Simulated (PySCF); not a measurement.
Ag(PMe3)Me, C₄H₁₂AgP (singlet state).
Bonds: Ag1–P2, Ag1–C15, P2–C3, P2–C4, P2–C5. Hydrogens: H6, H7, H8 on C3; H9, H10, H11 on C4; H12, H13, H14 on C5; H16, H17, H18 on C15.

The calculation used PBE0-D3(BJ)/def2-SVP geometry optimisation, gas phase, def2 core potentials past Kr (PySCF).

(1) List the bond lengths and angles at this level.

Results:

(1) 
```json
{"bond": "Ag1–P2", "length (Å)": "2.399"}
{"bond": "Ag1–C15", "length (Å)": "2.091"}
{"bond": "P2–C3, P2–C4, P2–C5", "length (Å)": "1.832"}
{"bond": "C3–H6 and 8 like bonds", "length (Å)": "1.100"}
{"bond": "C15–H16, C15–H17, C15–H18", "length (Å)": "1.103"}
```

Bonds in one row agree within 0.01 Å and their mean is given. A selection of angles:
```json
{"angle": "P2–Ag1–C15", "degrees": "179.8"}
{"angle": "Ag1–P2–C3", "degrees": "115.4"}
{"angle": "C3–P2–C4", "degrees": "102.8"}
{"angle": "P2–C3–H6", "degrees": "111.6"}
{"angle": "P2–C3–H7", "degrees": "109.3"}
{"angle": "H6–C3–H7", "degrees": "109.4"}
{"angle": "H7–C3–H8", "degrees": "107.9"}
{"angle": "Ag1–C15–H16", "degrees": "111.0"}
{"angle": "H16–C15–H17", "degrees": "107.7"}
```

All 3 C–P bonds measure 1.831 to 1.832 Å. P2 (phosphorus bonded to Ag and 3 C) is distorted tetrahedral (angles from 102.8° to 116.0°).

Point group: near C3v, missed by 0.25 Å at most; the miss may be what the optimiser left on a soft mode (C3 holds within 0.08 Å). PBE0-D3(BJ)/def2-SVP frequencies: not computed here.

Hardware: Arm Neoverse V1, one thread (shared host). Cost: 95 s wall, 0.71 GiB resident at most. This is the geometry optimisation.
